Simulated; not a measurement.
Consider the redistribution: `P[SiH]1CC1` + `BC[SiH2]CC` → `CC[SiH2]P` + `BC[SiH]1CC1`.

Calculated with an electronic-structure code (gas phase, PBE0-D4/def2-TZVP geometries, no zero-point term in ΔE). CCSD(T)/CBS adds triple-zeta CCSD(T) − MP2 to the extrapolated MP2 energy (def2 sets, frozen cores). Functionals use def2-TZVPP. Each species was taken in one conformer, which may not be the lowest.

`P[SiH]1CC1`:

```xyz
11

P    -1.689    1.448    0.454
Si    0.299    0.545   -0.003
C     0.569   -1.199    0.563
C     0.291   -1.052   -0.941
H    -1.586    2.476   -0.522
H    -1.211    2.277    1.504
H     1.490    1.416   -0.138
H    -0.200   -1.687    1.151
H     1.572   -1.506    0.841
H     1.119   -1.268   -1.609
H    -0.653   -1.449   -1.299
```

`BC[SiH2]CC`:

Z-matrix (Å, degrees):
```
C
Si 1 1.903
B 1 1.528 2 106.5
H 1 1.094 2 104.3 3 -122.4
H 1 1.094 2 103.7 3 122.0
C 2 1.875 1 112.1 3 58.2
H 2 1.491 1 106.9 3 178.6
H 2 1.489 1 109.6 3 -64.5
H 3 1.199 1 120.8 2 87.2
H 3 1.200 1 120.8 2 -88.3
C 6 1.526 2 113.8 1 53.7
H 6 1.096 2 107.6 1 176.4
H 6 1.096 2 108.5 1 -69.4
H 11 1.093 6 111.3 2 -62.3
H 11 1.093 6 111.5 2 177.9
H 11 1.093 6 111.5 2 57.8
```

`CC[SiH2]P`:

Cartesian coordinates in Å:
```
C -1.397 0.962 0.221
C -0.931 -0.436 0.616
Si 0.907 -0.723 0.357
P 1.409 -0.448 -1.829
H -2.464 1.099 0.418
H -1.237 1.151 -0.843
H -0.859 1.735 0.776
H -1.476 -1.197 0.048
H -1.151 -0.629 1.672
H 1.692 0.196 1.230
H 1.271 -2.124 0.708
H 2.810 -0.557 -1.617
H 1.424 0.971 -1.757
```

`BC[SiH]1CC1`:

```xyz
14

B     1.457    1.062   -0.674
C     0.143    1.705   -0.210
Si   -0.757    0.055   -0.382
C     0.073   -1.517    0.202
C    -1.091   -1.033    1.073
H     2.275    0.689    0.115
H     1.658    0.891   -1.844
H     0.075    2.065    0.816
H    -0.355    2.378   -0.910
H    -1.606   -0.079   -1.582
H    -0.102   -2.415   -0.381
H     1.058   -1.493    0.651
H    -0.836   -0.669    2.063
H    -1.992   -1.638    1.063
```

| level | ΔE (eV) |
| --- | --- |
| PBE-D4 | -0.04 |
| PBE | -0.03 |

Q: What does CCSD(T)/CBS give? (Best estimate.)

A: The calculation gave: +0.04 eV. The listed levels differ from it by -0.08, -0.07 eV.

Largest T1 diagnostic among the species: 0.012.

From PBE to PBE0 (25 % exact exchange), in def2-TZVPP and without D4, ΔE moves by +0.03 eV. In def2-TZVPP, CCSD(T) changes the Hartree–Fock value by −0.12 eV (the triples alone add −0.02 eV) and MP2 changes it by −0.13 eV.

CCSD(T)/CBS has its own doubt, a few kJ/mol and more with outer-core shells, so smaller differences from it don't rank the levels.

Wall-clock times of runs on species here (11 to 16 atoms): PBE-D4/def2-TZVPP single point (4 runs), 2.8 to 4.3 s each; PBE0-D4/def2-TZVPP single point (4 runs), 3.3 to 4.9 s each; PBE0-D4/def2-TZVP relaxation (4 runs), 21 to 67 s each; PBE0-D4/def2-TZVP vibrational analysis (3 runs), 2.8 to 4.2 min each; CCSD(T)/def2-TZVPP single point (4 runs), 2.4 to 21 min each. They ran on 2 to 4 threads of Arm Neoverse V1 or virtual AMD Turin (where recorded). Some hosts were shared, so the times are rough. The program was a development build.
